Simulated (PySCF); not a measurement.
PySCF job for 1-silylprop-2-en-1-one (C3H6OSi), SMILES C=CC(=O)[SiH3], PBE/def2-TZVP. The structure is a stationary point at ωB97X-D3(BJ)/def2-SVP. One conformer was computed; it need not be the lowest.

```python
import numpy as np
from pyscf import gto, scf, dft, lo
from pyscf.data import radii
from pyscf.prop.polarizability import rks as pol

mol = gto.M(
    atom='''
    C     0.30684036   -2.46774102    0.00000000
    C     0.71877630   -1.19587580   -0.00000000
    C    -0.27400052   -0.07395892    0.00000000
    O    -1.47368574   -0.28198923   -0.00000000
    Si    0.28741903    1.77602100    0.00000000
    H    -0.76661630   -2.68547111    0.00000000
    H     1.00953236   -3.30617835    0.00000000
    H     1.78332197   -0.93705465   -0.00000001
    H     1.77494758    1.90332106   -0.00000001
    H    -0.27263153    2.42122864   -1.21887141
    H    -0.27263151    2.42122865    1.21887140
    ''',
    basis='def2-TZVP',
    charge=0,
    spin=0,
    symmetry=True,
    max_memory=1600,
    verbose=4,
)
mf = dft.RKS(mol, xc='pbe').density_fit(auxbasis='def2-universal-jkfit')
mf.grids.level = 3
mf.conv_tol = 1e-10
mf.max_cycle = 100
mf.kernel()
mf.analyze()

# [left out here: the lines that compute and print the populations, bond orders and multipoles]
```

Output:

```
PySCF version 2.14.0

[INPUT] verbose = 4
[INPUT] num. atoms = 11
[INPUT] num. electrons = 46
[INPUT] charge = 0
[INPUT] spin (= nelec alpha-beta = 2S) = 0
[INPUT] symmetry True subgroup None
[INPUT] Mole.unit = angstrom
[INPUT] Symbol           X                Y                Z      unit          X                Y                Z       unit  Magmom
[INPUT]  1 C      0.306840360000  -2.467741020000   0.000000000000 AA    0.579844244363  -4.663354674155   0.000000000000 Bohr   0.0
[INPUT]  2 C      0.718776300000  -1.195875800000   0.000000000000 AA    1.358290351828  -2.259877740995   0.000000000000 Bohr   0.0
[INPUT]  3 C     -0.274000520000  -0.073958920000   0.000000000000 AA   -0.517785940788  -0.139762103269   0.000000000000 Bohr   0.0
[INPUT]  4 O     -1.473685740000  -0.281989230000   0.000000000000 AA   -2.784862442277  -0.532882414777   0.000000000000 Bohr   0.0
[INPUT]  5 Si     0.287419030000   1.776021000000   0.000000000000 AA    0.543143249688   3.356193281476   0.000000000000 Bohr   0.0
[INPUT]  6 H     -0.766616300000  -2.685471110000   0.000000000000 AA   -1.448694849627  -5.074804913332   0.000000000000 Bohr   0.0
[INPUT]  7 H      1.009532360000  -3.306178350000   0.000000000000 AA    1.907739674286  -6.247771600466   0.000000000000 Bohr   0.0
[INPUT]  8 H      1.783321970000  -0.937054650000  -0.000000010000 AA    3.369990115220  -1.770776652250  -0.000000018897 Bohr   0.0
[INPUT]  9 H      1.774947580000   1.903321060000  -0.000000010000 AA    3.354164811660   3.596755530517  -0.000000018897 Bohr   0.0
[INPUT] 10 H     -0.272631530000   2.421228640000  -1.218871410000 AA   -0.515198924621   4.575459014553  -2.303333145962 Bohr   0.0
[INPUT] 11 H     -0.272631510000   2.421228650000   1.218871400000 AA   -0.515198886827   4.575459033450   2.303333127065 Bohr   0.0

nuclear repulsion = 200.537400103867
point group symmetry = Cs
symmetry origin: [-3.69729029e-09 -1.64324023e-09 -1.23243008e-09]
symmetry axis x: [ 1.00000000e+00 -2.97657925e-10 -3.05430873e-10]
symmetry axis y: [-2.97657925e-10 -1.00000000e+00  1.78716538e-10]
symmetry axis z: [3.05430873e-10 1.78716424e-10 1.00000000e+00]
num. orbitals of irrep A' = 135
num. orbitals of irrep A" = 62
number of shells = 81
number of NR pGTOs = 295
number of NR cGTOs = 197
basis = def2-TZVP
ecp = {}


[settings echo left out]
init E= -482.519608671296
HOMO (A') = -0.298265016223247  LUMO (A") = -0.173327275316048  gap/eV = 3.39973
cycle= 1 E= -482.146232867415  delta_E= 0.373  |g|= 0.851  |ddm|= 2.58
HOMO (A') = -0.0468445803318407  LUMO (A") = -0.0340604159031974  gap/eV = 0.34787
cycle= 2 E= -480.394381054246  delta_E= 1.75  |g|= 2.74  |ddm|= 5.69
HOMO (A') = -0.212091709816164  LUMO (A") = -0.115531663655891  gap/eV = 2.62753
cycle= 3 E= -482.261205282885  delta_E= -1.87  |g|= 0.318  |ddm|= 5.48
HOMO (A') = -0.201356237305284  LUMO (A") = -0.131638724575141  gap/eV = 1.89711
cycle= 4 E= -482.273273321812  delta_E= -0.0121  |g|= 0.256  |ddm|= 0.454
HOMO (A') = -0.208218326418162  LUMO (A") = -0.122746235787922  gap/eV = 2.32581
cycle= 5 E= -482.288278251332  delta_E= -0.015  |g|= 0.0863  |ddm|= 0.241
HOMO (A') = -0.203405016512058  LUMO (A") = -0.120962027850067  gap/eV = 2.24339
cycle= 6 E= -482.290043764541  delta_E= -0.00177  |g|= 0.0404  |ddm|= 0.0857
HOMO (A') = -0.205011915236199  LUMO (A") = -0.121948043415903  gap/eV = 2.26028
cycle= 7 E= -482.290500420894  delta_E= -0.000457  |g|= 0.00649  |ddm|= 0.033
HOMO (A') = -0.205514338814496  LUMO (A") = -0.122086604407627  gap/eV = 2.27018
cycle= 8 E= -482.29051001706  delta_E= -9.6e-06  |g|= 0.00165  |ddm|= 0.00745
HOMO (A') = -0.20565920254127  LUMO (A") = -0.122183592147247  gap/eV = 2.27149
cycle= 9 E= -482.290510547628  delta_E= -5.31e-07  |g|= 0.000558  |ddm|= 0.00211
HOMO (A') = -0.205602979602006  LUMO (A") = -0.122118488740484  gap/eV = 2.27173
cycle= 10 E= -482.29051060308  delta_E= -5.55e-08  |g|= 0.000269  |ddm|= 0.000683
HOMO (A') = -0.205628119399513  LUMO (A") = -0.122144729053848  gap/eV = 2.27170
cycle= 11 E= -482.290510622429  delta_E= -1.93e-08  |g|= 3.05e-05  |ddm|= 0.000285
HOMO (A') = -0.205623837834295  LUMO (A") = -0.122141260585237  gap/eV = 2.27168
cycle= 12 E= -482.29051062273  delta_E= -3.01e-10  |g|= 4.26e-06  |ddm|= 4.44e-05
HOMO (A') = -0.20562442016913  LUMO (A") = -0.122141468542842  gap/eV = 2.27169
cycle= 13 E= -482.290510622734  delta_E= -4.21e-12  |g|= 2.52e-06  |ddm|= 9.19e-06
HOMO (A') = -0.20562396450871  LUMO (A") = -0.122141542497295  gap/eV = 2.27167
Extra cycle  E= -482.290510622724  delta_E= 9.78e-12  |g|= 6.95e-06  |ddm|= 9e-06
converged SCF energy = -482.290510622724
**** SCF Summaries ****
Total Energy =                        -482.290510622724469
Nuclear Repulsion Energy =             200.537400103866645
One-electron Energy =                -1060.505286204894219
Two-electron Energy =                  377.677375478303134
Two-electron Coulomb Energy =          425.225815739667780
DFT Exchange-Correlation Energy =      -47.548440261364632
[...]
pop of  1 C 2s            1.01376
pop of  1 C 3s            0.00403
pop of  1 C 4s            0.00064
pop of  1 C 5s            0.00009
pop of  1 C 2px           1.08013
pop of  1 C 2py           1.04048
pop of  1 C 2pz           1.00155
pop of  1 C 3px           0.00465
pop of  1 C 3py           0.00442
pop of  1 C 3pz           0.00170
pop of  1 C 4px           0.00080
pop of  1 C 4py           0.00110
pop of  1 C 4pz           0.00026
pop of  1 C 3dxy          0.00129
pop of  1 C 3dyz          0.00019
pop of  1 C 3dz^2         0.00190
pop of  1 C 3dxz          0.00015
pop of  1 C 3dx2-y2       0.00113
pop of  1 C 4dxy          0.00032
pop of  1 C 4dyz          0.00013
pop of  1 C 4dz^2         0.00018
pop of  1 C 4dxz          0.00004
pop of  1 C 4dx2-y2       0.00072
pop of  1 C 4f-3          0.00050
pop of  1 C 4f-2          0.00002
pop of  1 C 4f-1          0.00045
pop of  1 C 4f+0          0.00028
pop of  1 C 4f+1          0.00047
pop of  1 C 4f+2          0.00001
pop of  1 C 4f+3          0.00083
pop of  2 C 1s            1.99986
pop of  2 C 2s            1.02501
pop of  2 C 3s            0.00622
pop of  2 C 4s            0.00149
pop of  2 C 5s            0.00024
pop of  2 C 2px           0.89695
pop of  2 C 2py           1.10159
pop of  2 C 2pz           0.77580
pop of  2 C 3px           0.01205
pop of  2 C 3py           0.00372
pop of  2 C 3pz           0.00120
pop of  2 C 4px           0.00156
pop of  2 C 4py           0.00110
pop of  2 C 4pz           0.00021
pop of  2 C 3dxy          0.00538
pop of  2 C 3dyz          0.00031
pop of  2 C 3dz^2         0.00152
pop of  2 C 3dxz          0.00227
pop of  2 C 3dx2-y2       0.00201
pop of  2 C 4dxy          0.00057
pop of  2 C 4dyz          0.00010
pop of  2 C 4dz^2         0.00015
pop of  2 C 4dxz          0.00025
pop of  2 C 4dx2-y2       0.00093
pop of  2 C 4f-3          0.00046
pop of  2 C 4f-2          0.00002
pop of  2 C 4f-1          0.00049
pop of  2 C 4f+0          0.00044
pop of  2 C 4f+1          0.00069
pop of  2 C 4f+2          0.00005
pop of  2 C 4f+3          0.00086
pop of  3 O 1s            1.99993
pop of  3 O 2s            1.69211
pop of  3 O 3s            0.00833
pop of  3 O 4s            0.00035
pop of  3 O 5s            0.00006
pop of  3 O 2px           1.49574
pop of  3 O 2py           1.82500
pop of  3 O 2pz           1.31934
pop of  3 O 3px           0.00189
pop of  3 O 3py           0.00778
pop of  3 O 3pz           0.00122
pop of  3 O 4px           0.00016
pop of  3 O 4py           0.00030
pop of  3 O 4pz           0.00002
pop of  3 O 3dxy          0.00258
pop of  3 O 3dyz          0.00014
pop of  3 O 3dz^2         0.00218
pop of  3 O 3dxz          0.00263
pop of  3 O 3dx2-y2       0.00557
pop of  3 O 4dxy          0.00012
pop of  3 O 4dyz          0.00002
pop of  3 O 4dz^2         0.00019
pop of  3 O 4dxz          0.00004
pop of  3 O 4dx2-y2       0.00034
pop of  3 O 4f-3          0.00020
pop of  3 O 4f-2          0.00002
pop of  3 O 4f-1          0.00001
pop of  3 O 4f+0          0.00003
pop of  3 O 4f+1          0.00021
pop of  3 O 4f+2          0.00008
pop of  3 O 4f+3          0.00039
pop of  4 Si 1s           1.99998
pop of  4 Si 2s           1.99955
pop of  4 Si 3s           1.11574
pop of  4 Si 4s           0.00418
pop of  4 Si 5s           0.00026
pop of  4 Si 2px          1.99978
pop of  4 Si 2py          1.99978
pop of  4 Si 2pz          1.99978
pop of  4 Si 3px          0.83091
pop of  4 Si 3py          0.77143
pop of  4 Si 3pz          0.86558
pop of  4 Si 4px          0.01051
pop of  4 Si 4py          0.00722
pop of  4 Si 4pz          0.00885
pop of  4 Si 5px          0.00057
pop of  4 Si 5py          0.00099
pop of  4 Si 5pz          0.00030
pop of  4 Si 6px          0.00007
pop of  4 Si 6py          0.00009
pop of  4 Si 6pz          0.00006
pop of  4 Si 3dxy         0.00189
pop of  4 Si 3dyz         0.00362
pop of  4 Si 3dz^2        0.00534
pop of  4 Si 3dxz         0.00336
pop of  4 Si 3dx2-y2      0.00782
pop of  4 Si 4dxy         0.00154
pop of  4 Si 4dyz         0.00151
pop of  4 Si 4dz^2        0.00121
pop of  4 Si 4dxz         0.00083
pop of  4 Si 4dx2-y2      0.00172
pop of  4 Si 4f-3         0.00050
pop of  4 Si 4f-2         0.00010
pop of  4 Si 4f-1         0.00062
pop of  4 Si 4f+0         0.00002
pop of  4 Si 4f+1         0.00062
pop of  4 Si 4f+2         0.00005
pop of  4 Si 4f+3         0.00076
pop of  5 H 1s            0.84574
pop of  5 H 2s            0.00629
pop of  5 H 3s            0.00327
pop of  5 H 2px           0.00076
pop of  5 H 2py           0.00015
pop of  5 H 2pz           0.00015
pop of  6 H 1s            0.85605
pop of  6 H 2s            0.00523
pop of  6 H 3s            0.00279
pop of  6 H 2px           0.00033
pop of  6 H 2py           0.00049
pop of  6 H 2pz           0.00019
pop of  7 H 1s            0.86829
pop of  7 H 2s            0.00450
pop of  7 H 3s            0.00268
pop of  7 H 2px           0.00070
pop of  7 H 2py           0.00012
pop of  7 H 2pz           0.00019
pop of  8 H 1s            1.07596
pop of  8 H 2s            0.00320
pop of  8 H 3s            0.00083
pop of  8 H 2px           0.00334
pop of  8 H 2py           0.00007
pop of  8 H 2pz           0.00001
pop of  9 H 1s            1.05010
pop of  9 H 2s            0.00371
pop of  9 H 3s            0.00039
pop of  9 H 2px           0.00053
pop of  9 H 2py           0.00061
pop of  9 H 2pz           0.00218
pop of  10 H 1s           1.05010
pop of  10 H 2s           0.00371
pop of  10 H 3s           0.00039
pop of  10 H 2px          0.00053
pop of  10 H 2py          0.00061
pop of  10 H 2pz          0.00218
 [note: PySCF takes these on meta-Lowdin orbitals]
 ** Mulliken atomic charges  **
charge of    0C =     -0.18393
charge of    1C =     -0.16206
charge of    2C =      0.15647
charge of    3O =     -0.36697
charge of    4Si =      0.35286
charge of    5H =      0.14365
charge of    6H =      0.13492
charge of    7H =      0.12351
charge of    8H =     -0.08341
charge of    9H =     -0.05752
charge of   10H =     -0.05752
Dipole moment(X, Y, Z, Debye):  2.14209, -0.86142, -0.00000
Mulliken charges [-0.1917 -0.178   0.1561 -0.2458  0.1072  0.1459  0.1338  0.1165 -0.0299
 -0.007  -0.007 ] spin [0. 0. 0. 0. 0. 0. 0. 0. 0. 0. 0.]
lowdin charges [-0.1297 -0.2056 -0.4394  0.1574  0.2802  0.1374  0.1302  0.1448 -0.033
 -0.0211 -0.0211] spin [0. 0. 0. 0. 0. 0. 0. 0. 0. 0. 0.]
meta_lowdin charges [-0.1839 -0.1621  0.1565 -0.367   0.3529  0.1436  0.1349  0.1235 -0.0834
 -0.0575 -0.0575] spin [0. 0. 0. 0. 0. 0. 0. 0. 0. 0. 0.]
IAO charges [-0.2382 -0.1984  0.1216 -0.3728  0.483   0.1732  0.1645  0.153  -0.1144
 -0.0857 -0.0857] spin [0. 0. 0. 0. 0. 0. 0. 0. 0. 0. 0.]
bond order C1-C2: Mayer 1.870, Wiberg (Lowdin) 2.112
bond order C1-C3: Mayer 0.040, Wiberg (Lowdin) 0.273
bond order C2-C3: Mayer 0.989, Wiberg (Lowdin) 1.264
bond order C1-O4: Mayer 0.108, Wiberg (Lowdin) 0.104
bond order C2-O4: Mayer -0.041, Wiberg (Lowdin) 0.194
bond order C3-O4: Mayer 1.992, Wiberg (Lowdin) 2.620
bond order C2-Si5: Mayer 0.003, Wiberg (Lowdin) 0.144
bond order C3-Si5: Mayer 0.953, Wiberg (Lowdin) 1.058
bond order O4-Si5: Mayer 0.087, Wiberg (Lowdin) 0.228
bond order C1-H6: Mayer 0.928, Wiberg (Lowdin) 0.874
bond order C2-H6: Mayer 0.021, Wiberg (Lowdin) 0.116
bond order C1-H7: Mayer 0.948, Wiberg (Lowdin) 0.889
bond order C2-H7: Mayer 0.007, Wiberg (Lowdin) 0.118
bond order C1-H8: Mayer 0.004, Wiberg (Lowdin) 0.109
bond order C2-H8: Mayer 0.936, Wiberg (Lowdin) 0.829
bond order Si5-H9: Mayer 0.931, Wiberg (Lowdin) 0.953
bond order Si5-H10: Mayer 0.944, Wiberg (Lowdin) 0.948
bond order Si5-H11: Mayer 0.944, Wiberg (Lowdin) 0.948
dipole / D [ 2.1421 -0.8614 -0.    ] traceless quadrupole (Buckingham) / D A [[-4.4794 -2.0952  0.    ]
 [-2.0952  6.1304 -0.    ]
 [ 0.     -0.     -1.651 ]]
ESP charges [-0.2988 -0.2106  0.4873 -0.4123 -0.0289  0.1782  0.1734  0.1334 -0.0305
  0.0045  0.0045]
Isotropic polarizability 70.4433233125
Polarizability anisotropy 43.4556762927
```

The calculation finished and met its thresholds.
